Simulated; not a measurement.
Reactions of `[SiH3]O[Si]O[SiH3]`.

Isolated molecules relaxed with PBE0-D4/def2-TZVP; ΔE leaves out vibrations. CBS: MP2 limit from def2 TZ/QZ plus the TZ coupled-cluster correction, frozen cores. This one scheme is used for every species. Functionals use def2-TZVPP. B3LYP here is the variant with VWN-RPA as its local correlation; programs differ in this. Elements past krypton have def2 core potentials. For Br, Ge, In outer-core shells are correlated without core-valence functions, which leaves a few kJ/mol of doubt a bond. Scalar relativity is left out up to krypton. One conformer a species, not always the lowest.

| reaction | B3LYP-D4 (kcal/mol) | PBE-D4 (kcal/mol) | CCSD(T)/CBS(def2) (kcal/mol) |
| --- | --- | --- | --- |
| `[SiH3]O[Si]O[SiH3]` + `[SH][GeH3]` → `[SiH3]O[Si]S` + `[SiH3][O][GeH3]` | 16.5 | 15.2 | 16.6 |
| `[SiH3]O[Si]O[SiH3]` + `OBS` → `O[Si]O[SiH3]` + `[SiH3]OBS` | 2.6 | 2.4 | 2.6 |
| `[SiH3]O[Si]O[SiH3]` + CH₃SH → `CS[Si]O[SiH3]` + `O[SiH3]` | 13.8 | 9.6 | 13.9 |
| `[SiH3]O[Si]O[SiH3]` + `[F][InH][Cl]` → `[SiH]O[SiH3]` + `[F][In]([Cl])[O][SiH3]` | 39.3 | 38.3 | 36.2 |
| `[SiH3]O[Si]O[SiH3]` + HBr → `[SiH3]O[Si]Br` + `O[SiH3]` | 3.6 | 0.7 | 3.5 |
| `[SiH3]O[Si]O[SiH3]` + H₂O → `O[Si]O[SiH3]` + `O[SiH3]` | 2.8 | 1.5 | 3.1 |
| `[SiH3]O[Si]O[SiH3]` + H₂S → `[SiH3]O[Si]S` + `O[SiH3]` | 15.1 | 11.1 | 15.0 |
| `[SiH3]O[Si]O[SiH3]` + `N#CO` → `N#CO[SiH3]` + `O[Si]O[SiH3]` | 1.0 | 0.5 | 0.7 |
| `[SiH3]O[Si]O[SiH3]` + `OP[SiH3]` → `OP([SiH3])[SiH3]` + `O[Si]O[SiH3]` | 18.3 | 12.3 | 18.1 |
| `[SiH3]O[Si]O[SiH3]` + `NCS` → `NC([SiH3])S` + `O[Si]O[SiH3]` | 24.3 | 19.8 | 23.6 |

Largest T1 diagnostic: 0.015, for `[F][In]([Cl])[O][SiH3]`.

Wall-clock times of runs on species here (2 to 11 atoms): PBE-D4/def2-TZVPP single point (23 runs), 0.2 to 3.7 s each; B3LYP-D4/def2-TZVPP single point (23 runs), 0.25 to 7 s each; PBE0-D4/def2-TZVP relaxation (23 runs), 0.6 s to 1.9 min each; PBE0-D4/def2-TZVP vibrational analysis (21 runs), 0.8 s to 2.5 min each. They ran on 2 to 4 threads of various AMD EPYC, Arm Neoverse and Intel Xeon processors (where recorded). Some hosts were shared with other jobs. The program was a development build.
